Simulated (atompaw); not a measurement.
# Cutoff test, technetium (Tc), PAW (atompaw)

Tc, PAW, made with atompaw 4.2.0.5 (LDA (PW92), scalar-relativistic). Core [Kr], reference 4d5 5s2 5p0. Waves: 5s (bound): rc 3.00 bohr; 5s channel at 0.7 Ry: rc 3.00 bohr; 5p (bound, empty): rc 3.00 bohr; 5p channel at 4.65 Ry: rc 3.00 bohr; 4d (bound): rc 2.65 bohr; 4d channel at 0.8 Ry: rc 3.00 bohr. Local part: troulliermartins scheme with l = 3 at 0 Ry, radius 2.40 bohr. Core correction: smooth core density matched at 2.48 bohr. Augmentation charge: sinc compensation charge, radius 2.25 bohr; PAW radius 3.00 bohr; waves and projectors: custom rrkj gramschmidtortho.

The pseudo-atom Hamiltonian at the reference potential is diagonalised in spherical Bessel functions j_l(qr) that vanish at 20 bohr, with q² up to the cutoff. All-electron valence levels (Ry): 5s -0.3865, 5p -0.1118, 4d -0.5007.

Question: How do the lowest levels (Ry) of each channel move with the cutoff, and are there ghosts?

Answer:

```
cutoff (Ry)     s #1     s #2     p #1    p #2     d #1    f #1    f #2  Σ f·Δε (mRy)
          8  -1.0262  -0.3865  -0.1118  0.0481  -0.1756  0.1099  0.2302        1625.6
         10  -2.2618  -0.3865  -0.1118  0.0481  -0.4586  0.1099  0.2302         210.3
         12  -3.0559  -0.3866  -0.1118  0.0481  -0.4965  0.1099  0.2301          20.8
         15  -3.4957  -0.3866  -0.1118  0.0481  -0.5002  0.1099  0.2301           2.3
         18  -3.7669  -0.3866  -0.1118  0.0481  -0.5003  0.1099  0.2301           1.6
         21  -3.8258  -0.3866  -0.1118  0.0481  -0.5005  0.1099  0.2301           0.8
         25  -3.8476  -0.3866  -0.1118  0.0481  -0.5006  0.1099  0.2301           0.2
         30  -3.8558  -0.3866  -0.1118  0.0481  -0.5006  0.1099  0.2301           0.1
        400  -3.8585  -0.3866  -0.1118  0.0481  -0.5007  0.1099  0.2301           0.0
```

Result: ghost state, extra bound levels that the all-electron valence spectrum of the same l lacks: s at -52.5 eV (a true bound ghost makes a file unfit for plane-wave use); 10 mRy is reached at 15 Ry and 1 mRy at 21 Ry.

Run time: the atompaw run behind this took 3.6 s of wall time on one thread (processor not recorded).
